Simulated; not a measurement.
The same ligand exchange along the group F, Cl, Br.

Computed with an electronic-structure code on PBE0-D4/def2-TZVP structures; ΔE is electronic, products minus reactants. CCSD(T)/CBS is the MP2 limit (def2-TZVPP, def2-QZVPP) plus CCSD(T) − MP2 in def2-TZVPP, frozen cores. This one scheme is used for every species. Functionals use def2-TZVPP. For Br outer-core shells are correlated without core-valence functions, which leaves a few kJ/mol of doubt a bond. Scalar relativity is left out up to krypton. One conformer a species, not always the lowest.

```tsv
reaction	CCSD(T)/CBS(def2) (kJ/mol)
`NBF` + `NC=O` → `NBNC=O` + H–F	?
`NBCl` + `NC=O` → `NBNC=O` + HCl	10
`NBBr` + `NC=O` → `NBNC=O` + HBr	5
```

(1) Fill in the missing values. (Best estimate.)

Largest T1 diagnostic: 0.016, for `NC=O`.

Answers

(1) The calculation gave: `NBF` + `NC=O` → `NBNC=O` + H–F: +51.8 kJ/mol.

Wall-clock times of runs on species here: MP2/def2-QZVPP single point (3 runs), 9.5 to 47 s each. They ran on 2 threads of Arm Neoverse N1 (where recorded). Some shared hosts; development build.
